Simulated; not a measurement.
Reactions of CH4Cl2SeSn (`C[Se][SnH]([Cl])[Cl]`).

Program: an electronic-structure code. Geometries: PBE0-D4/def2-TZVP. ΔE: electronic, gas phase. CCSD(T)/CBS is the MP2 limit (def2-TZVPP, def2-QZVPP) plus CCSD(T) − MP2 in def2-TZVPP, frozen cores. This one scheme is used for every species, atoms too. For atomizations the MP2-based limit and the directly extrapolated one differ by several kJ/mol either way, and by 10 to 25 for some Ge, Se and Sn compounds, so smaller differences from it don't rank the levels. DFT in def2-TZVPP. Open shells (•) are unrestricted, without spin–orbit coupling. Spin–orbit coupling would lower the free atoms: a little for C, Cl; clearly for Se; strongly for Sn. def2 core potentials past Kr. Bonds to Br, Ga, Ge, In, Se, Sn, Zr are less sure, by a few kJ/mol each and by 10 to 20 or more in all where they break to atoms, as the def2 sets lack core-valence functions. Scalar relativity is left out up to krypton. Each species was taken in one conformer, which may not be the lowest. Close contacts that the SMILES don't draw, and that count in the energies: H···Zr 2.72 Å in `C[Se][Zr]([F])([F])[Cl]`.

```tsv
reaction	CCSD/CBS(def2) (kJ/mol)	LDA (SPW92) (kJ/mol)	CCSD(T)/CBS(def2) (kJ/mol)
`C[Se][SnH]([Cl])[Cl]` + `[F][GaH][F]` → `C[Se][Ga]([F])[F]` + `[Cl][SnH2][Cl]`	-6	-9	-4
`C[Se][SnH]([Cl])[Cl]` + `[F][In]([F])[SeH]` → `C[Se][In]([F])[F]` + `[Cl][SnH]([Cl])[SeH]`	8	9	9
`C[Se][SnH]([Cl])[Cl]` + H₂ → `[Cl][SnH2][Cl]` + `C[SeH]`	68	62	75
`C[Se][SnH]([Cl])[Cl]` + `C#C` → `C#[C][SnH]([Cl])[Cl]` + `C[SeH]`	75	80	76
`C[Se][SnH]([Cl])[Cl]` + `[F][Zr]([F])([Cl])[SeH]` → `C[Se][Zr]([F])([F])[Cl]` + `[Cl][SnH]([Cl])[SeH]`	9	6	8
`C[Se][SnH]([Cl])[Cl]` + `[Cl][GeH3]` → `C[Se][GeH2][Cl]` + `[Cl][SnH2][Cl]`	25	18	26
`C[Se][SnH]([Cl])[Cl]` → C• + 2 Cl• + 4 H• + Se• + Sn•	2713	3144	2767
`C[Se][SnH]([Cl])[Cl]` + `C[SeH]` → `C[Se][Se]C` + `[Cl][SnH2][Cl]`	67	54	67
`C[Se][SnH]([Cl])[Cl]` + HBr → `[Cl][SnH]([Cl])[Br]` + `C[SeH]`	-13	-7	-10
`C[Se][SnH]([Cl])[Cl]` + `[NH2][AlH][Cl]` → `C[NH][AlH][Cl]` + `[Cl][SnH]([Cl])[SeH]`	44	34	45
```

Largest T1 diagnostic: 0.016, for `[F][Zr]([F])([Cl])[SeH]`.

Wall-clock times of runs on species here (2 to 10 atoms): PBE0-D4/def2-TZVPP single point (20 runs), 0.05 to 9.5 s each on 2 to 4 threads, plus one NVIDIA H100 GPU for one of the runs; PBE0-D4/def2-TZVP vibrational analysis (20 runs), 0.15 s to 4.2 min each on 2 to 4 threads, plus one NVIDIA H100 GPU for 3 of the runs. They ran on various AMD EPYC, Arm Neoverse and Intel Xeon processors (where recorded). Some hosts and some GPUs were shared, and the program was a development build.
